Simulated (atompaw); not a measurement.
**Cutoff test, oxygen, PAW (atompaw)**

O, PAW, made with atompaw 4.2.0.5 (PBE, scalar-relativistic). Core [He], reference 2s2 2p4. Waves: 2s (bound): rc 0.70 bohr; 2s channel at -0.7 Ry: rc 0.70 bohr; 2p (bound): rc 2.40 bohr; 2p channel at 2.45 Ry: rc 2.40 bohr; 3d channel at 0.05 Ry: rc 2.40 bohr. Local part: ultrasoft scheme with l = 3 at 1 Ry, radius 2.10 bohr. Core correction: smooth core density matched at 2.10 bohr. Augmentation charge: besselshape compensation charge, radius 1.85 bohr; PAW radius 2.40 bohr; waves and projectors: custom rrkj gramschmidtortho.

The pseudo-atom Hamiltonian at the reference potential is diagonalised in spherical Bessel functions j_l(qr) that vanish at 20 bohr, with q² up to the cutoff. All-electron valence levels (Ry): 2s -1.7611, 2p -0.6637.

Q: How do the lowest levels (Ry) of each channel move with the cutoff, and are there ghosts?

A:

| cutoff (Ry) | s #1 | s #2 | p #1 | d #1 | f #1 | Σ f·Δε (mRy) |
| --- | --- | --- | --- | --- | --- | --- |
| 8 | -1.5938 | -0.0080 | -0.5625 | 0.0789 | 0.1203 | 739.6 |
| 18 | -1.6195 | -0.0089 | -0.6635 | 0.0789 | 0.1203 | 284.1 |
| 30 | -1.6637 | -0.0099 | -0.6637 | 0.0789 | 0.1203 | 195.0 |
| 50 | -1.7412 | -0.0118 | -0.6637 | 0.0789 | 0.1203 | 39.8 |
| 70 | -1.7583 | -0.0123 | -0.6637 | 0.0789 | 0.1203 | 5.7 |
| 110 | -1.7608 | -0.0123 | -0.6637 | 0.0789 | 0.1203 | 0.8 |
| 400 | -1.7611 | -0.0124 | -0.6637 | 0.0789 | 0.1203 | 0.0 |

Result: no extra level below or beside the all-electron valence levels (s, p, d, f tested); 10 mRy is reached at 70 Ry and 1 mRy at 90 Ry.

Cost: the atompaw run behind this needed 3.5 s of wall time on one thread (processor not recorded).
